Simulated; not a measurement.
Values are calculated unless marked as measured or tabulated.
All-electron atom: Os2+ in [Xe] 4f14 5d6.

Code: a radial shooting solver on a logarithmic mesh with Libxc functionals. Model: scalar-relativistic Kohn-Sham, PBE, spin-polarised, spherical densities, point nucleus; open shells are filled with parallel spins first (spin-orbit coupling, left out, can overturn this in heavy ions).

Energy parts (hartree):
| part | energy |
|---|---|
| total | -17252.9826 |
| kinetic | 19127.4914 |
| electron-nucleus | -42718.1534 |
| Hartree | 6675.5267 |
| exchange-correlation | -337.8473 |

Orbitals (lengths in bohr, moments of r in powers of bohr; r(max) is where P^2 peaks; r(90%) holds 90 % of the orbital's charge):
orbital  occ.  eigenvalue (hartree)  r(90%)   <1/r>       <r^4>   r(max)
1s up       1             -2715.699  0.0323   90.51   5.117e-07  0.01102
1s down     1             -2715.699  0.0323   90.51   5.117e-07  0.01102
2s up       1             -473.4737   0.116   21.18  0.00007619  0.06338
2s down     1             -473.4654   0.116   21.18  0.00007619  0.06338
2p up       3             -412.3036   0.110   19.05  0.00006063  0.05219
2p down     3             -412.2969   0.110   19.05  0.00006063  0.05219
3s up       1             -110.6614   0.284   7.849    0.002781   0.1787
3s down     1             -110.6587   0.284   7.849    0.002781   0.1787
3p up       3             -92.70418   0.291   7.211    0.003018   0.1774
3p down     3             -92.70114   0.291   7.212    0.003018   0.1774
3d up       5             -72.66195   0.273   6.804    0.002327   0.1444
3d down     5             -72.65622   0.273   6.804    0.002326   0.1445
4s up       1             -23.84785   0.619   3.346     0.06410   0.4047
4s down     1             -23.84012   0.619   3.346     0.06410   0.4048
4p up       3             -17.95891   0.667   3.033     0.08561   0.4251
4p down     3             -17.95180   0.667   3.032     0.08554   0.4251
4d up       5             -10.65279   0.732   2.706      0.1229   0.4346
4d down     5             -10.64448   0.731   2.707      0.1225   0.4346
4f up       7              -2.53855   0.913   2.237      0.3295   0.4057
4f down     7              -2.52375   0.905   2.244      0.3164   0.4056
5s up       1              -4.01882    1.45   1.330       1.914   0.9154
5s down     1              -3.95132    1.44   1.340       1.866   0.9117
5p up       3              -2.53323    1.71   1.123       3.679    1.034
5p down     3              -2.44558    1.70   1.134       3.596    1.028
5d up       5              -0.88301    2.59  0.7678       19.42    1.351
5d down     1              -0.77982    2.67  0.7619       21.96    1.341
6s up       0              -0.79116    3.74  0.4899       84.11    2.302
6s down     0              -0.72056    3.88  0.4713       96.48    2.356
6p up       0              -0.52221    4.73  0.3847       213.1    2.887
6p down     0              -0.47443    4.93  0.3665       252.2    2.984

The highest occupied level is 5d down at -21.220 eV. The configuration is held as typed, so some empty levels lie below it. The density falls to 0.001 e/bohr^3 at r = 3.65 bohr. Spin moment in Bohr magnetons: 4.

The calculation behind this took 0.41 s (wall time) on one thread (processor not recorded).
